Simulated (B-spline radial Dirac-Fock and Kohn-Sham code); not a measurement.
## Auger decay of the 2p3/2 hole in Bh⁺

System: Bh⁺ in the configuration [Rn] 5f14 6d4 7s2 (predicted ground configuration).

Input of the calculation (task.json; shells as n, l, electrons):

```json
{"items": [{
  "Z": 107,
  "q": 1,
  "cfg": [[1, 0, 2], [2, 0, 2], [2, 1, 6], [3, 0, 2], [3, 1, 6], [3, 2, 10], [4, 0, 2], [4, 1, 6], [4, 2, 10], [4, 3, 14], [5, 0, 2], [5, 1, 6], [5, 2, 10], [5, 3, 14], [6, 0, 2], [6, 1, 6], [6, 2, 4], [7, 0, 2]],
  "A": 270,
  "rrms": 5.9733,
  "do": ["binding", "quiet", "decay"],
  "holes": ["K", "L1", "L2", "L3", "M1", "M2", "M3", "M4", "M5", "N1", "N2", "N3", "N4", "N5", "N6", "N7"]
}]}
```

Launch: `python xray_run.py task.json out`

These are calculated numbers from an atomic code on a B-spline grid; the model is one-electron (LDA, Dirac) transition rates at Dirac-Fock energies. Kinetic energies are configuration averages from the vacuum level; the two-hole energies are estimated from single-hole states.

```
transition  kinetic energy (eV)  width (meV)  share (%)
   L3-M1M3               8803.4          183        3.3
   L3-M2M3               9271.0          315        5.7
   L3-M1M5               9876.3          100        1.8
   L3-M2M5              10351.2         79.3        1.4
   L3-M3M3              11275.2          310        5.6
   L3-M3M4              12001.5          358        6.5
   L3-M3M5              12367.6          412        7.5
   L3-M4M4              12722.3         45.7        0.8
   L3-M4M5              13080.6          902       16.4
   L3-M5M5              13443.3          542        9.8
   L3-M2N3              14109.7         57.1        1.0
   L3-M3N1              15308.0         51.2        0.9
   L3-M3N2              15535.9         78.9        1.4
   L3-M3N3              16108.4          138        2.5
   L3-M3N4              16460.3         90.0        1.6
   L3-M3N5              16558.0          102        1.9
   L3-M4N3              16840.4         58.7        1.1
   L3-M5N3              17198.2         75.6        1.4
   L3-M4N5              17290.8          157        2.9
   L3-M5N4              17550.8          190        3.4
   L3-M5N5              17649.8          218        4.0
   L3-M5N6              18114.3         63.2        1.1
   L3-M5N7              18144.4         52.3        0.9
   L3-M5O5              18763.2         49.2        0.9
```

The listed channels hold 84 % of the non-radiative rate. Summed by principal shells, of 5.51 eV in all: LMM 60.0 %, LMN 28.1 %, LMO 6.5 %, LNN 3.0 %, LNO 1.4 %, LMP 0.6 %.
